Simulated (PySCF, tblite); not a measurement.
Isomers of C3H11B2N. Method: GFN2-xTB as coded in tblite; computed harmonic values from a numerical Hessian at the method's own geometry, unscaled. Against measured fundamentals such values can be off by several per cent, at times by over 20. Modes of hydrogen on boron can be 10 to 20 % off. One conformer each.

Electronic energies: PBE0-D3(BJ)/def2-SVP at its own geometries (PySCF, gas phase).

```tsv
SMILES	electronic energy, lowest = 0 (kJ/mol)
BNBC(C)C	108.8
BCBN(C)C	232.3
CBNB(C)C	0.0
BN(B)C(C)C	165.7
CBCBNC	158.2
```

**Question.** How do GFN2-xTB zero-point energies change the relative energies?

**Answer.** 
| SMILES | ZPE (kJ/mol) | of it from modes above 1550 cm⁻¹ | electronic (kJ/mol) | with ZPE, lowest = 0 (kJ/mol) | lowest mode (cm⁻¹) | rings |
| --- | --- | --- | --- | --- | --- | --- |
| CBNB(C)C | 375.9 | 198.7 | 0.0 | 0.0 | 53 | 0 |
| BNBC(C)C | 376.1 | 193.6 | 108.8 | 109.1 | 19i | 0 |
| CBCBNC | 373.3 | 194.7 | 158.2 | 155.6 | 41 | 0 |
| BN(B)C(C)C | 372.9 | 189.9 | 165.7 | 162.7 | 63 | 0 |
| BCBN(C)C | 371.3 | 189.6 | 232.3 | 227.7 | 90 | 0 |

The zero-point energies span 4.8 kJ/mol, from `BCBN(C)C` to `BNBC(C)C`. Slightly imaginary modes are left out of the zero-point energy: `BNBC(C)C` 19.0i cm⁻¹. The order is unchanged.

**Question.** And how do the electronic energies of GFN2-xTB itself compare?

**Answer.** `CBNB(C)C` 33.8; `BNBC(C)C` 26.4; `CBCBNC` 130.1; `BN(B)C(C)C` 0.0; `BCBN(C)C` 117.5 kJ/mol, lowest = 0. Against the energies above, taken from the same isomer `CBNB(C)C`, the largest difference is 199.5 kJ/mol. The two levels were optimised apart and needn't hold the same conformer.

**Question.** What do entropy and thermal enthalpy add at 298.15 K and 1 bar (rigid rotor, harmonic oscillator, one conformer each)?

**Answer.** 
```tsv
SMILES	point group	symmetry number	S (J/(mol K))	H − H(0) (kJ/mol)	ZPE + H − H(0) − TS (kJ/mol)
CBCBNC	C1	1	392.7	26.58	282.8
BN(B)C(C)C	Cs	1	356.0	23.80	290.6
BCBN(C)C	C1	1	368.4	25.17	286.6
```

Not tabulated: `CBNB(C)C` (point group not settled); `BNBC(C)C` (lowest mode only 19i cm⁻¹).

Wall times with 17 atoms in the input: PBE0-D3(BJ)/def2-SVP geometry optimisation in PySCF (5 runs), 33 to 55 s each. They ran on one thread of Arm Neoverse V1 or Arm Neoverse V2. The hosts were shared with other jobs, which can slow a run.
